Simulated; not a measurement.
Fl I, configuration [Rn] 5f14 6d10 7s2 7p2 (a chosen configuration; the ground configuration is not known). All-electron calculation, Dirac Kohn-Sham, LDA (Slater exchange, Perdew-Wang correlation), spin-unpolarised, spherical densities, finite nucleus; open shells are shared between the two j in proportion to 2j + 1; Fermi nuclear charge, rms radius 6.1 fm (estimated from 0.836 A^(1/3) + 0.57 fm). Program: a radial shooting solver on a logarithmic mesh with Libxc functionals.

X-ray form factor f0, the Fourier transform of the density (f0(0) = 114):

| sin(theta)/lambda (1/angstrom) | f0 (electrons) |
|---|---|
| 0.05 | 112.370 |
| 0.1 | 108.340 |
| 0.15 | 103.211 |
| 0.2 | 97.741 |
| 0.25 | 92.334 |
| 0.3 | 87.205 |
| 0.4 | 78.071 |
| 0.5 | 70.369 |
| 0.6 | 63.836 |
| 0.8 | 53.427 |
| 1 | 45.697 |
| 1.25 | 38.691 |
| 1.5 | 33.533 |
| 2 | 25.761 |

Cost: the run behind this took 0.31 s (wall time) on one thread (processor not recorded).
